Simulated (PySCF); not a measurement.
# PaS from Hartree–Fock to correlated methods

State: quartet, about 1.8 electrons in the 5f shell (Mulliken), real f orbitals that mix terms. Set-up: Pa ANO-RCC-VDZP, S ANO-RCC-VDZP; spin-free X2C with a Gaussian nucleus (PySCF 2.14). De refers to Pa (5f2 6d1 7s2) + S in their high-spin ground configurations, without counterpoise correction. The functionals are run spin-unrestricted. A positive dipole means Pa(−)S(+).

| Level | Re (Å) | ωe (cm⁻¹) | De (eV) | μ (D) |
| --- | --- | --- | --- | --- |
| UHF | 2.381 | 480 | n/a | -7.01 |
| UHF-MP2 | 2.344 | 495 | n/a | n/a |
| UHF-SCS-MP2 | 2.350 | 495 | n/a | n/a |
| PBE | 2.382 | 449 | 6.41 | -5.28 |
| PW91 | 2.382 | 449 | 6.44 | -5.30 |
| r²SCAN | 2.383 | 457 | 6.29 | -5.77 |
| B3LYP | 2.395 | 448 | 5.76 | -5.86 |
| PBE0 | 2.372 | 462 | 6.10 | -5.80 |
| ωB97X | 2.378 | 468 | 5.51 | -6.44 |

What does a quarter of exact exchange do here, going from PBE to PBE0?

PBE0 less PBE: -1.0 pm in Re, +2.9 % in ωe, -0.31 eV in De. Exact exchange removes part of the self-interaction that spreads semilocal densities, and in most molecules shortens and stiffens the bond and lowers De.

What does the step from GGA to meta-GGA do here, going from PBE to r²SCAN?

r²SCAN less PBE: +0.1 pm in Re, +1.8 % in ωe, -0.12 eV in De. 

Correlated steps freeze 39 core orbitals. Spin–orbit coupling is left out, which matters for elements this heavy, above all for dissociation energies. Counting both spins, an empty level lies below a filled one in some of these solutions, because spin and occupation are held. The state is the lowest single determinant that the PBE0 search found; with open d or f shells the true ground state can be another one.

The whole job (state search and all levels along the bond) took about 28 min on 2 threads of Arm Neoverse V1 (shared host), peak memory 3.2 GiB.
